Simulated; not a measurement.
Th, configuration [Rn] 5f0.5 6d2 7s1.5 (fractional occupations, a model configuration). Calculated with a radial shooting solver on a logarithmic mesh with Libxc functionals: Dirac Kohn-Sham, LDA (Slater exchange, Perdew-Wang correlation), spin-unpolarised, spherical densities, finite nucleus; open shells are shared between the two j in proportion to 2j + 1; Fermi nuclear charge, rms radius 5.7848 fm.

Spin-orbit splittings of the eigenvalues, e(l+1/2) - e(l-1/2), with zeta = 2 splitting/(2l+1) and mean radii in bohr:

| shell | occ. | splitting (eV) | zeta (eV) | <r> j=l-1/2 | <r> j=l+1/2 |
|---|---|---|---|---|---|
| 2p | 6 | 3429 | 2286 | 0.04747 | 0.05742 |
| 3p | 6 | 785.2 | 523.5 | 0.1431 | 0.1611 |
| 3d | 10 | 161.3 | 64.52 | 0.1390 | 0.1444 |
| 4p | 6 | 202.6 | 135.1 | 0.3304 | 0.3667 |
| 4d | 10 | 37.50 | 15.00 | 0.3645 | 0.3755 |
| 4f | 14 | 9.560 | 2.732 | 0.3677 | 0.3732 |
| 5p | 6 | 46.69 | 31.12 | 0.7285 | 0.8085 |
| 5d | 10 | 6.841 | 2.737 | 0.9155 | 0.9444 |
| 5f | 0.5 | 0.6052 | 0.1729 | 1.673 | 1.743 |
| 6p | 6 | 7.694 | 5.129 | 1.734 | 1.972 |
| 6d | 2 | 0.4574 | 0.1829 | 3.223 | 3.424 |

Run time: the calculation behind this took 0.21 s on one thread (processor not recorded).
